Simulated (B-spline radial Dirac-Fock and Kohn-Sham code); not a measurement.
**Magnetic form factor of the 3d shell of Cm⁷⁰⁺**

System: curium as Cm⁷⁰⁺, [Ar] 3d8.

Model: Dirac-Fock densities. Program: a radial B-spline solver. ⟨j_K⟩ is the integral of the 3d radial density with the spherical Bessel function j_K(4πsr), s = sin θ/λ.

| s (Å⁻¹) | ⟨j0⟩ | ⟨j2⟩ | ⟨j4⟩ |
| --- | --- | --- | --- |
| 0 | 1.0000 | 0.0000 | 0.0000 |
| 0.05 | 0.9997 | 0.0001 | 0.0000 |
| 0.1 | 0.9987 | 0.0005 | 0.0000 |
| 0.15 | 0.9970 | 0.0012 | 0.0000 |
| 0.2 | 0.9947 | 0.0021 | 0.0000 |
| 0.25 | 0.9917 | 0.0033 | 0.0000 |
| 0.3 | 0.9880 | 0.0048 | 0.0000 |
| 0.35 | 0.9837 | 0.0065 | 0.0000 |
| 0.4 | 0.9788 | 0.0084 | 0.0000 |
| 0.45 | 0.9732 | 0.0106 | 0.0000 |
| 0.5 | 0.9671 | 0.0131 | 0.0001 |
| 0.6 | 0.9529 | 0.0186 | 0.0001 |
| 0.7 | 0.9365 | 0.0250 | 0.0003 |
| 0.8 | 0.9179 | 0.0322 | 0.0004 |
| 0.9 | 0.8972 | 0.0401 | 0.0007 |
| 1 | 0.8747 | 0.0487 | 0.0010 |
| 1.1 | 0.8505 | 0.0577 | 0.0015 |
| 1.2 | 0.8247 | 0.0672 | 0.0021 |
| 1.4 | 0.7692 | 0.0871 | 0.0037 |
| 1.6 | 0.7098 | 0.1076 | 0.0060 |

Radial moments of the shell: ⟨r²⟩ = 0.01817, ⟨r⁴⟩ = 0.0005563, ⟨r⁶⟩ = 2.575e-05 in powers of bohr.

Values without a named source are computed, but for edge energies of neutral atoms, which are taken from tables.
